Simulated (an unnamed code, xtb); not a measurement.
# Two structures of CH2AlKSi

Structure I: a singlet given by its coordinates. Structure II: a singlet given by its coordinates. Both are isolated molecules in the gas phase, relaxed with r2SCAN-D4/def2-SVP.

I (Å):

```xyz
6

C     0.3887    0.5466   -1.2554
Al   -0.3194   -0.6935   -0.0233
K    -1.7216   -2.8925    2.0169
Si    1.8357    0.7937   -0.2500
H     0.1464    1.0171   -2.2127
H     1.2412   -0.3050    0.8735
```

Close contacts (Å): C1–Al2 1.89, C1–Si4 1.78, Al2–K3 3.31, Al2–Si4 2.63, C1–H5 1.09, Al2–H6 1.84, Si4–H6 1.68.

II (Å):

```yaml
atoms:
  - { symbol: C, position_ang: [-0.4067, -0.0955, -1.1061] }
  - { symbol: Al, position_ang: [-0.1679, -1.9520, -0.7408] }
  - { symbol: K, position_ang: [1.7299, -2.2983, 2.0216] }
  - { symbol: Si, position_ang: [0.5754, 0.3292, 0.3183] }
  - { symbol: H, position_ang: [-0.8859, 0.5979, -1.8097] }
  - { symbol: H, position_ang: [0.6671, 1.8455, 0.4369] }
```

Close contacts (Å): C1–Al2 1.91, C1–Si4 1.78, Al2–K3 3.37, Al2–Si4 2.62, K3–Si4 3.34, C1–H5 1.10, Si4–H6 1.52.

Q: Which of the two would you expect CCSD(T)/def2-TZVP electronic energies to favour?

A: Structure I; the calculation gives E(II) − E(I) = +0.058 eV.

The same difference at several levels:

| level | geometry | E(II) − E(I) (eV) | departure from the last row (eV) | job, with rough time for the two |
| --- | --- | --- | --- | --- |
| r2SCAN-D4/def2-SVP | r2SCAN-D4/def2-SVP | +0.069 | +0.011 | optimisation, 40 s |
| HF/def2-TZVP | r2SCAN-D4/def2-SVP | +0.025 | −0.033 | part of the CCSD(T) run |
| MP2/def2-TZVP | r2SCAN-D4/def2-SVP | +0.080 | +0.022 | part of the CCSD(T) run |
| CCSD(T)/def2-TZVP | r2SCAN-D4/def2-SVP | +0.058 |  | single point, 20 s |

None of the levels shown reverses the order. The largest departure from CCSD(T)/def2-TZVP is that of HF/def2-TZVP, 0.033 eV. Levels run at GFN2-xTB geometries aren't shown.

With harmonic frequencies from r2SCAN-D4/def2-SVP (ideal gas, rigid rotor, one conformer each, 400 K, 1 atm): on the last row, ΔE + ΔZPE = +0.044 eV. A mode under 50 cm⁻¹ makes harmonic enthalpies and free energies unreliable, so none is given.

The correlated steps freeze 16 core orbitals; the last core shell of K is correlated, in a basis made for valence electrons. Programs: unnamed code; the last row on 2 threads of INTEL(R) XEON(R) PLATINUM 8581C CPU @ 2.30GHz (Emerald Rapids) on a shared host.
